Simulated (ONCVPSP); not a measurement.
## Which change was made? (Ra, ONCV)

ONCVPSP 4.0.1 input, shortened (lines: element, Z, core and valence counts, functional; n l f; lmax; l rc ep ncon nbas qcut; lloc lpopt rc5 dvloc0; l nproj debl; icmod fcfact rcfact), LDA (Perdew-Zunger), scalar-relativistic:

```
  Ra 88.00   13    3        3      upf
    1    0    2.00
    2    0    2.00
    2    1    6.00
    3    0    2.00
    3    1    6.00
    3    2   10.00
    4    0    2.00
    4    1    6.00
    4    2   10.00
    4    3   14.00
    5    0    2.00
    5    1    6.00
    5    2   10.00
    6    0    2.00
    6    1    6.00
    7    0    2.00
    2
    0    2.85    0.00    4    8    3.30
    1    3.50    0.00    4    8    3.70
    2    3.25    0.24    4    7    3.40
    4    1    1.95    0.00
    0    2    3.90
    1    2    1.20
    2    2    3.90
    0    0.00    0.00
```

In the d channel the program set the typed energies aside and used 0.050, 3.950 Ha.

Cutoffs, loose and tight: the cutoffs (Ha) at which the residual kinetic energy of the hardest occupied pseudo-wave falls to 1 and 0.1 mHa per electron. They do not see the model core or the augmentation charge, which bear on the density cutoff. Test errors are all-electron minus pseudo excitation energies from the reference, over the configurations 6s2 6p6 7s1; 6s2 6p6 7s0; 6s2 6p6 7s1.5; 6s2 6p6 6d1 7s1; variants that change the core or the reference have their own tests.

The base gives: outcome: generated, projector energies reset by the program; cutoff, loose: 3.9 Ha; cutoff, tight: 7.1 Ha; bound ghosts: none; GHOST(+) flags above zero: s; largest test error (meV): -4.6.

Task: After one change the result is: outcome: generated, projector energies reset by the program; cutoff, loose: 25 Ha; cutoff, tight: 35 Ha; bound ghosts: none; GHOST(+) flags above zero: s, p, d; largest test error (meV): -3.7. Which change was it?
A. all radii scaled by about 0.79 (s 2.24, p 2.76, d 2.56 bohr); local potential polynomial inside 1.54 bohr (lpopt 1, dvloc0 0 Ha)
B. all radii scaled by about 1.32 (s 3.76, p 4.62, d 4.28 bohr); local potential polynomial inside 2.56 bohr (lpopt 1, dvloc0 0 Ha)
C. all radii scaled by about 0.87 (s 2.48, p 3.04, d 2.84 bohr); local potential polynomial inside 1.70 bohr (lpopt 1, dvloc0 0 Ha)

Result: A. The others give: all radii scaled by about 1.32 (s 3.76, p 4.62, d 4.28 bohr); local potential polynomial inside 2.56 bohr (lpopt 1, dvloc0 0 Ha) → outcome: generated, projector energies reset by the program; cutoff, loose: 3.5 Ha; cutoff, tight: 4.4 Ha; bound ghosts: none; GHOST(+) flags above zero: s; largest test error (meV): -12 | all radii scaled by about 0.87 (s 2.48, p 3.04, d 2.84 bohr); local potential polynomial inside 1.70 bohr (lpopt 1, dvloc0 0 Ha) → outcome: generated, projector energies reset by the program; cutoff, loose: 6.8 Ha; cutoff, tight: 27 Ha; bound ghosts: none; GHOST(+) flags above zero: s, p; largest test error (meV): -4.1.

Timing: 4 timed runs behind this took 4.8 to 6.8 s of wall time each, on one thread (processor not recorded).
